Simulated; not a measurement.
Species: Es L. Configuration: [Kr] 4d10 4f4 (the NIST ground configuration). All-electron calculation, scalar-relativistic Kohn-Sham, PBE, spin-polarised, spherical densities, finite nucleus; open shells are filled with parallel spins first (spin-orbit coupling, left out, can overturn this in heavy ions); Fermi nuclear charge, rms radius 5.85 fm (estimated from 0.836 A^(1/3) + 0.57 fm). Program: a radial shooting solver on a logarithmic mesh with Libxc functionals.

Unscreened Slater integrals over Kohn-Sham orbitals (cm^-1). They are taken over the spin-up orbitals. Empty in this configuration: 5s.

F0(4f,4f): 732210
F2(4f,4f): 393590
F4(4f,4f): 258400
F6(4f,4f): 189580
F0(4f,4d): 693560
F2(4f,4d): 345010
F4(4f,4d): 223860
G1(4f,4d): 346650
G3(4f,4d): 241670
G5(4f,4d): 178350
F0(4f,4p): 695430
F2(4f,4p): 350460
G2(4f,4p): 274180
G4(4f,4p): 202460
F0(4f,4s): 722320
G3(4f,4s): 257890
F0(4f,5s): 486340
G3(4f,5s): 51732
F0(4d,4d): 672660
F2(4d,4d): 342230
F4(4d,4d): 232950
F0(4d,4p): 673520
F2(4d,4p): 344290
G1(4d,4p): 429260
G3(4d,4p): 274570
F0(4d,4s): 695490
G2(4d,4s): 345670
F0(4d,5s): 478930
G2(4d,5s): 58296
F0(4p,4p): 676310
F2(4p,4p): 351190
F0(4p,4s): 697950
G1(4p,4s): 463530
F0(4p,5s): 479590
G1(4p,5s): 50729
F0(4s,4s): 723000
F0(4s,5s): 486620
G0(4s,5s): 36410
F0(5s,5s): 405880

Derived for the open shells (J is the average intra-shell exchange parameter used in DFT+U). 4f: F4/F2 = 0.657, F6/F2 = 0.482, J = (286 F2 + 195 F4 + 250 F6)/6435 = 32690 cm^-1.

Cost: the calculation behind this took 0.22 s on one thread (processor not recorded).
